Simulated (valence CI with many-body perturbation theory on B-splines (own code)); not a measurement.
# E1 line list for Es XXXV

Level of theory: valence CI with perturbative core correlation (CI+MBPT): five valence electrons over a frozen Dirac-Fock core [Kr] 4d10 4f14, a basis of 11 s, 11 p, 10 d, 8 f, 5 g, 2 h functions for each j, with the one-electron correlation potential Σ1 (screened to all orders), the two-electron term Σ2, the three-electron term Σ3, Breit, model QED; selected single and double excitations, second order for the rest, scaled by the run's own slope (own B-spline code, finite nucleus).

The last digits are not significant, and no measured levels were compared; by estimate large intervals hold to a few tenths of a per cent, small ones and those within an open d or f shell to about a per cent. Among the levels kept, up to 260 cm⁻¹ of a level comes from second order outside the variational space, and about a tenth of that is noise between levels of different J, which matters for small intervals. The list stops below the first excitations out of the core.

Lines 1 to 22 of 22 in falling wavelength, among levels below 1875900 cm⁻¹, chosen from the strongest by gf and those to the six lowest levels. Wavelengths and rates use the calculated energies. Electric multipoles are in the length gauge, E1 and E2 with the static RPA response of the core. Weak lines are less certain than strong ones. Lines between different terms over intervals too small for the method are left out, as are lines whose strength nearly cancels. The highest levels of a list are the least certain.

Levels are named by their leading jj configuration (3d3/2^4 stands for four electrons in 3d with j = 3/2), which in mixed levels can hold well under half, so a name can repeat and another be missing.

```csv
λ vac (Å),Upper,Lower,A (s⁻¹),S (a.u.)
1530,(5s^2 5p1/2^2 5d3/2) J=3/2,(5s^2 5p1/2 5p3/2^2) J=1/2,4.99e+03,3.53e-05
956.4,(5s^2 5p1/2^2 5d3/2) J=3/2,(5s^2 5p1/2 5p3/2^2) J=5/2,4.12e+05,7.12e-04
743.0,(5s^2 5p1/2^2 5d3/2) J=3/2,(5s^2 5p1/2 5p3/2^2) J=3/2,1.80e+04,1.46e-05
486.1,(5s^2 5p3/2^3) J=3/2,(5s 5p1/2^2 5p3/2^2) J=3/2,5.12e+06,1.16e-03
468.6,(5s^2 5p3/2^3) J=3/2,(5s 5p1/2^2 5p3/2^2) J=1/2,1.61e+06,3.27e-04
337.0,(5s^2 5p3/2^3) J=3/2,(5s 5p1/2^2 5p3/2^2) J=5/2,2.43e+06,1.84e-04
327.6,(5s^2 5p1/2^2 5d5/2) J=5/2,(5s^2 5p1/2 5p3/2^2) J=5/2,1.09e+07,1.14e-03
298.2,(5s^2 5p1/2^2 5d5/2) J=5/2,(5s^2 5p1/2 5p3/2^2) J=3/2,9.88e+06,7.76e-04
159.8,(5s^2 5p3/2^3) J=3/2,(5s^2 5p1/2^2 5d5/2) J=5/2,7.57e+05,6.10e-06
157.7,(5s 5p1/2^2 5p3/2^2) J=5/2,(5s^2 5p1/2 5p3/2^2) J=5/2,1.00e+10,1.16e-01
150.5,(5s 5p1/2^2 5p3/2^2) J=5/2,(5s^2 5p1/2 5p3/2^2) J=3/2,1.40e+10,1.41e-01
147.4,(5s 5p1/2^2 5p3/2^2) J=1/2,(5s^2 5p1/2 5p3/2^2) J=1/2,3.12e+10,9.86e-02
145.7,(5s 5p1/2^2 5p3/2^2) J=3/2,(5s^2 5p1/2 5p3/2^2) J=1/2,1.44e+07,8.80e-05
137.9,(5s 5p1/2^2 5p3/2^2) J=3/2,(5s^2 5p1/2 5p3/2^2) J=5/2,3.73e+10,1.93e-01
133.7,(5s 5p1/2^2 5p3/2^2) J=1/2,(5s^2 5p1/2 5p3/2^2) J=3/2,1.08e+08,2.55e-04
132.4,(5s 5p1/2^2 5p3/2^2) J=3/2,(5s^2 5p1/2 5p3/2^2) J=3/2,1.17e+10,5.34e-02
121.0,(5s^2 5p3/2^3) J=3/2,(5s^2 5p1/2^2 5d3/2) J=3/2,2.11e+06,7.38e-06
97.99,(5s^2 5p1/2^2 5d3/2) J=3/2,(5s^2 5p1/2^2 5p3/2) J=3/2,2.93e+10,5.43e-02
81.88,(5s^2 5p1/2^2 5d5/2) J=5/2,(5s^2 5p1/2^2 5p3/2) J=3/2,3.40e+11,5.53e-01
64.50,(5s 5p1/2^2 5p3/2^2) J=5/2,(5s^2 5p1/2^2 5p3/2) J=3/2,2.28e+11,1.81e-01
61.21,(5s 5p1/2^2 5p3/2^2) J=1/2,(5s^2 5p1/2^2 5p3/2) J=3/2,4.51e+11,1.02e-01
60.93,(5s 5p1/2^2 5p3/2^2) J=3/2,(5s^2 5p1/2^2 5p3/2) J=3/2,9.31e+11,4.16e-01
```

A run of the calculation behind this took 2.4 min on one thread of Arm Neoverse V1. The host was shared with other jobs, which can slow a run.
